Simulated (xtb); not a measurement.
xtb input:

```bash
xtb mol.xyz --gfn 1 --opt tight --chrg 0 --uhf 1
```
mol.xyz:
```
2

N     -0.00000000    -0.00000000    -1.03778016
S      0.00000000     0.00000000     0.45402882
```

Question: Which total energy does the run end on?

Answer: -6.75613 Eh (GFN1-xTB).
